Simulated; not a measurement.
Reactions of C3H9P, SMILES `CP(C)C`.

Isolated molecules relaxed with PBE0-D4/def2-TZVP; ΔE leaves out vibrations. CCSD(T)/CBS adds triple-zeta CCSD(T) − MP2 to the extrapolated MP2 energy (def2 sets, frozen cores). This one scheme is used for every species. DFT in def2-TZVPP. B3LYP here is the variant with VWN-RPA as its local correlation; programs differ in this. Each species was taken in one conformer, which may not be the lowest.

| reaction | CCSD(T)/CBS(def2) (kJ/mol) |
| --- | --- |
| `CP(C)C` + `FC1=C[SiH2]1` → `CC1=C(F)[SiH2]1` + `CPC` | ? |
| `CP(C)C` + `OBF` → `COBF` + `CPC` | 82 |
| `CP(C)C` + `O[SiH2]S[SiH2]Cl` → `CO[SiH2]S[SiH2]Cl` + `CPC` | 87 |
| `CP(C)C` + `N=C[SiH3]` → `C/N=C\[SiH3]` + `CPC` | 47 |

Fill in the missing values. (An estimate is asked.)

The calculation gave: `CP(C)C` + `FC1=C[SiH2]1` → `CC1=C(F)[SiH2]1` + `CPC`: +10.9 kJ/mol.

Largest T1 diagnostic: 0.014, for `FC1=C[SiH2]1`.

Wall times of runs on species here: PBE0-D4/def2-TZVP vibrational analysis (7 runs), 33 s to 3.1 min each. They ran on 2 to 4 threads of Arm Neoverse V1 or Arm Neoverse V2 (where recorded). Some shared hosts; development build.
